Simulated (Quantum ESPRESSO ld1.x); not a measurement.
Pu75+, 19 electrons, occupied as [Ar] 3d1 (the NIST ground configuration).

Calculated with ld1.x of Quantum ESPRESSO 7.5: Dirac Kohn-Sham, relativistic LDA (MacDonald-Vosko exchange, VWN5 correlation), spin-unpolarised, spherical densities, point nucleus; open shells fill j = l - 1/2 first.

Energy parts (Ry):
| part | energy |
|---|---|
| total | -45586.90 |
| kinetic | 59076.98 |
| electron-nucleus | -108713.54 |
| Hartree | 4403.06 |
| exchange-correlation | -353.40 |

Orbitals (lengths in bohr, moments of r in powers of bohr; r(max) is where P^2 peaks):
orbital  occ.  eigenvalue (Ry)       <r^4>  r(max)
1s1/2       2       -9379.0086   1.771e-07  0.0078
2s1/2       2       -2141.3260  0.00002294   0.047
2p1/2       2       -2086.7090  0.00001302   0.034
2p3/2       4       -1774.0367  0.00002492   0.043
3s1/2       2        -836.1323   0.0006658   0.129
3p1/2       2        -815.4187   0.0005455   0.119
3p3/2       4        -732.4863   0.0008367   0.134
3d3/2       1        -706.3124   0.0004797   0.102
3d5/2       0        -688.5284   0.0005420   0.106

The highest occupied level is 3d3/2 at -9609.9 eV. Summed over all electrons, <r^2> = 0.2171 bohr^2, which gives a Langevin (diamagnetic) susceptibility term of -0.172 x 10^-6 cm^3/mol. For comparison, the ionisation energy in NIST's Atomic Spectra Database is 9700 eV (theoretical). In exact Kohn-Sham theory the highest level is minus the ionisation energy; the functional's error, spin-orbit coupling or QED terms that a run lacks, the filling of open shells and the uncertainty of a tabulated value can all part the two. The density falls to 0.001 e/bohr^3 at r = 0.46 bohr.

Beside tabulated values, note that spin-unpolarised runs miss the spin-polarisation part of the exchange energy of open shells.

Run time: the calculation behind this took 0.82 s of wall time on one thread (processor not recorded).
